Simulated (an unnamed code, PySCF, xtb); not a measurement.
Gas-phase reaction in SMILES: CO[Si](N)(OC)OC + 7 [H][H] (H2) -> 3 C (CH4) + N (NH3) + 3 O (H2O) + [SiH4] (SiH4)
Each molecule is optimised on its own at B3LYP-D3(BJ)/def2-TZVP (unnamed code), one conformer each, not searched for the lowest. Frequencies are from the unnamed code or PySCF.

Property: energy of full hydrogenation (enthalpy at 298 K, with B3LYP-D3(BJ) rigid-rotor harmonic-oscillator terms), in kJ/mol. Cores are frozen in the correlated levels unless marked. Spin-orbit coupling is left out. No relativistic terms. CBS marks a two-point X^-3 extrapolation of the correlation energy; Hartree-Fock from the larger set. [CCSD(T)-MP2]/basis is that difference in the basis named.

```json
[
 {"level": "GFN2-xTB", "program": "xtb", "energy of full hydrogenation (kJ/mol)": "-23.4"},
 {"level": "HF/STO-3G", "program": "unnamed code", "energy of full hydrogenation (kJ/mol)": "6.9"}
]
```

Problem. What does RI-MP2/CBS(cc-pV(T+d)Z,cc-pV(Q+d)Z)+[CCSD(T)-MP2]/cc-pV(T+d)Z (unnamed code) give?

Solution. 19.8 kJ/mol
